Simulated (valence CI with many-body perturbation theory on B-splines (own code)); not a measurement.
Fl³³⁺: M1 decay

Method: configuration interaction combined with many-body perturbation theory (CI+MBPT): three valence electrons over a frozen Dirac-Fock core [Xe] 4f14 5d10, radial functions for each j: 7 s, 7 p, 7 d, 7 f, 4 g, 2 h, with the one-electron correlation potential Σ1 (screened to all orders), the two-electron term Σ2, the three-electron term Σ3, Breit, model QED; selected single and double excitations, second order for the rest, scaled by the run's own slope (own B-spline code, finite nucleus).

No measured spectrum was set against this ion. As an estimate, large intervals hold to a few tenths of a per cent, small ones and those within an open d or f shell to about a per cent. Excitations out of the core, of the other parity, are not computed and may begin above about 169 eV (a cautious bound); beyond it only levels of the ground parity were kept, without lifetimes. The start configuration was taken from a lighter ion of the sequence.

Lines 51 to 100 of 120 in falling wavelength, among levels below 168.88 eV, chosen from the decays that carry over 1 % of a level's rate. Wavelengths and rates use the calculated energies. Weak lines are less certain than strong ones. Lines between different terms over intervals too small for the method are left out, as are lines whose strength nearly cancels. Where a level lies close to another of its J and parity, the split of strength between their lines is uncertain.

Levels are named by their leading jj configuration (3d3/2^4 stands for four electrons in 3d with j = 3/2), which in mixed levels can hold well under half, so a name can repeat and another be missing. Letters in brackets count levels of one name in rising energy.

```csv
λ vac (Å),Upper,Lower,Type,A (s⁻¹),Branch %
1337,(5f5/2^2 5f7/2) J=3/2 [b],(5f5/2^3) J=5/2,M1,2.35e+03,90.8
1336,(5f5/2^2 5f7/2) J=7/2 [c],(5f5/2^2 5f7/2) J=5/2 [a],M1,3.69e+03,61.0
1326,(5f5/2 5f7/2^2) J=11/2 [b],(5f5/2^2 5f7/2) J=11/2 [b],M1,4.74e+03,62.9
1310,(5f5/2 5f7/2^2) J=1/2,(5f5/2^2 5f7/2) J=3/2 [b],M1,7.24e+03,80.6
1307,(5f5/2 5f7/2^2) J=1/2,(5f5/2^2 5f7/2) J=1/2,M1,9.24e+02,10.3
1275,(5f5/2 5f7/2^2) J=5/2 [a],(5f5/2^2 5f7/2) J=7/2 [b],M1,1.50e+03,15.9
1272,(5f5/2 5f7/2^2) J=15/2,(5f5/2^2 5f7/2) J=13/2,M1,4.72e+03,56.1
1271,(5f5/2 5f7/2^2) J=13/2 [b],(5f5/2^2 5f7/2) J=11/2 [b],M1,2.17e+03,40.9
1270,(5f5/2 5f7/2^2) J=7/2 [a],(5f5/2^2 5f7/2) J=7/2 [a],M1,2.27e+03,21.6
1263,(5f5/2 5f7/2^2) J=9/2 [b],(5f5/2^2 5f7/2) J=7/2 [b],M1,9.06e+03,69.3
1257,(5f5/2 5f7/2^2) J=11/2 [a],(5f5/2^2 5f7/2) J=13/2,M1,6.55e+02,7.1
1230,(5f5/2 5f7/2^2) J=7/2 [a],(5f5/2^2 5f7/2) J=5/2 [a],M1,6.05e+03,57.6
1209,(5f5/2 5f7/2^2) J=3/2 [a],(5f5/2^2 5f7/2) J=3/2 [a],M1,1.18e+04,80.3
1199,(5f5/2 5f7/2^2) J=3/2 [a],(5f5/2^2 5f7/2) J=5/2 [a],M1,1.77e+03,12.1
1186,(5f7/2^3) J=9/2,(5f5/2 5f7/2^2) J=7/2 [a],M1,5.87e+03,29.1
1183,(5f5/2^2 5f7/2) J=7/2 [c],(5f5/2^2 5f7/2) J=9/2 [a],M1,7.68e+01,1.3
1181,(5f5/2 5f7/2^2) J=3/2 [b],(5f5/2^2 5f7/2) J=3/2 [b],M1,3.95e+03,23.2
1179,(5f5/2 5f7/2^2) J=9/2 [a],(5f5/2^2 5f7/2) J=9/2 [a],M1,1.03e+04,64.7
1178,(5f5/2 5f7/2^2) J=3/2 [b],(5f5/2^2 5f7/2) J=1/2,M1,7.78e+03,45.7
1175,(5f7/2^3) J=9/2,(5f5/2 5f7/2^2) J=11/2 [a],M1,2.27e+03,11.2
1172,(5f5/2 5f7/2 6s) J=9/2 [a],(5f5/2^2 6s) J=7/2,M1,8.02e+03,3.3
1171,(5f5/2 5f7/2^2) J=3/2 [b],(5f5/2^2 5f7/2) J=5/2 [b],M1,2.20e+03,12.9
1167,(5f5/2 5f7/2^2) J=13/2 [a],(5f5/2^2 5f7/2) J=11/2 [a],M1,1.72e+04,91.7
1132,(5f5/2^2 5f7/2) J=9/2 [a],(5f5/2^3) J=9/2,M1,7.11e+03,99.5
1122,(5f5/2 5f7/2^2) J=13/2 [b],(5f5/2^2 5f7/2) J=15/2,M1,7.58e+02,14.3
1112,(5f5/2 5f7/2^2) J=5/2 [b],(5f5/2^2 5f7/2) J=3/2 [b],M1,3.73e+03,17.4
1108,(5f5/2 5f7/2^2) J=11/2 [a],(5f5/2^2 5f7/2) J=9/2 [a],M1,5.93e+03,64.1
1107,(5f5/2 5f7/2^2) J=5/2 [a],(5f5/2^2 5f7/2) J=7/2 [a],M1,2.51e+03,26.5
1104,(5f7/2^3) J=9/2,(5f5/2 5f7/2^2) J=9/2 [a],M1,7.88e+03,39.0
1104,(5f5/2 5f7/2^2) J=5/2 [b],(5f5/2^2 5f7/2) J=5/2 [b],M1,8.15e+03,38.1
1101,(5f7/2^3) J=9/2,(5f5/2^2 5f7/2) J=7/2 [c],M1,2.11e+03,10.4
1099,(5f5/2 5f7/2^2) J=7/2 [a],(5f5/2^2 5f7/2) J=9/2 [a],M1,1.53e+02,1.5
1098,(5f5/2 5f7/2^2) J=9/2 [b],(5f5/2^2 5f7/2) J=7/2 [a],M1,1.16e+03,8.9
1084,(5f5/2 5f7/2^2) J=5/2 [a],(5f5/2^2 5f7/2) J=3/2 [a],M1,3.21e+03,33.9
1080,(5f7/2^3) J=15/2,(5f5/2 5f7/2^2) J=13/2 [a],M1,1.40e+04,72.2
1077,(5f5/2^2 5f7/2) J=5/2 [b],(5f5/2^3) J=3/2,M1,3.10e+03,43.0
1077,(5f5/2 5f7/2^2) J=5/2 [a],(5f5/2^2 5f7/2) J=5/2 [a],M1,1.10e+03,11.6
1072,(5f5/2 5f7/2^2) J=17/2,(5f5/2^2 5f7/2) J=15/2,M1,4.73e+03,97.3
1071,(5f5/2^2 5f7/2) J=1/2,(5f5/2^3) J=3/2,M1,5.45e+03,98.5
1069,(5f5/2^2 5f7/2) J=3/2 [b],(5f5/2^3) J=3/2,M1,1.01e+02,3.9
1059,(5f5/2 5f7/2^2) J=5/2 [c],(5f5/2^2 5f7/2) J=7/2 [c],M1,5.64e+03,41.0
1037,(5f5/2 5f7/2^2) J=9/2 [c],(5f5/2^2 5f7/2) J=9/2 [b],M1,2.05e+03,27.0
1011,(5f5/2 5f7/2^2) J=5/2 [b],(5f5/2^2 5f7/2) J=7/2 [b],M1,3.26e+03,15.2
1009,(5f5/2 5f7/2^2) J=1/2,(5f5/2^2 5f7/2) J=3/2 [a],M1,7.25e+02,8.1
999.1,(5f5/2 5f7/2^2) J=11/2 [b],(5f5/2^2 5f7/2) J=13/2,M1,7.94e+02,10.5
997.3,(5f5/2 5f7/2^2) J=9/2 [a],(5f5/2^2 5f7/2) J=11/2 [a],M1,1.79e+03,11.3
995.7,(5f5/2 5f7/2^2) J=7/2 [b],(5f5/2^2 5f7/2) J=5/2 [b],M1,6.83e+03,70.4
994.1,(5f5/2^2 5f7/2) J=7/2 [a],(5f5/2^3) J=9/2,M1,1.71e+03,88.5
967.2,(5f5/2 5f7/2^2) J=13/2 [b],(5f5/2^2 5f7/2) J=13/2,M1,2.18e+03,41.1
947.3,(5f5/2 5f7/2^2) J=7/2 [c],(5f5/2^2 5f7/2) J=9/2 [b],M1,4.77e+03,14.9
```

Time and hardware: the run behind this took 83 s on one thread of Intel Xeon at 2.3 GHz. The host was shared with other jobs.
